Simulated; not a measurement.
PBE against B3LYP (VWN5) for Al2(mu-F)2(OH)4, multiplicity 1. Each level is taken at its own relaxed geometries (where no basis is named, def2-SVP; DFT functionals carry a dispersion term only where D3 is named).

The structure compared is the lowest at B3LYP (VWN5) among those that both levels reach and that pass the checks made (modes over 15 cm⁻¹, clear bonding, no singlet with degenerate open orbitals and, where defined, T1 under 0.022 for singlets or 0.03 for open shells and <S²> within 0.1 of the pure value). Its geometry at B3LYP (VWN5):

```xyz
12

Al    -0.0586     1.1019    -0.8752
Al     0.0587    -1.1018     0.8753
F     -1.1064     0.2034     0.3303
O      0.4173     2.5754    -0.1880
H      0.4349     3.4181    -0.6479
O     -0.5654     0.9523    -2.4811
H     -0.8521     0.1725    -2.9614
F      1.1065    -0.2033    -0.3301
O      0.5654    -0.9525     2.4813
H      0.8521    -0.1728     2.9618
O     -0.4173    -2.5751     0.1878
H     -0.4351    -3.4180     0.6476
```
Charge 0, spin multiplicity 1.

```
quantity                                                                                                             PBE  B3LYP (VWN5)  PBE − B3LYP (VWN5)
-----------------------------------------------------------------------------------------------------------------  -----  ------------  ------------------
lost Al–F, Al–F, O–H; formed Al–O, O–H (bonds: 2 Al–F, 5 Al–O, 4 H–O) (C1) above Al2(mu-F)2(OH)4 (C2h) (kcal/mol)   10.0          11.3                -1.2
mean F–Al bond (Å)                                                                                                 1.845         1.833              +0.013
mean O–Al bond (Å)                                                                                                 1.706         1.692              +0.014
mean O–H bond (Å)                                                                                                  0.968         0.960              +0.008
highest mode (cm⁻¹)                                                                                                 3839          3949                -110
harmonic zero-point energy (kcal/mol)                                                                              37.10         38.11               -1.00
```

Energy differences are electronic, without zero-point terms. The ab initio and DFT runs are restricted. B3LYP (VWN5) started from a stationary point reached with GFN2-xTB; PBE started from a stationary point reached with GFN2-xTB. Only some starts were tried; other isomers or loose complexes may lie lower. Modes are matched by rank, not by symmetry. 

B3LYP (VWN5) is itself an approximate functional, so these are differences between two approximations. Differences are taken before rounding.
Bonds are judged by distance (1.2 times the sum of covalent radii, 1.32 for bridging hydrogen, 1.5 where pieces are held stiffly; atoms across a flat four-ring of two O, N, S or halogen bridges, and doubly bridged s-block atoms, are not joined).
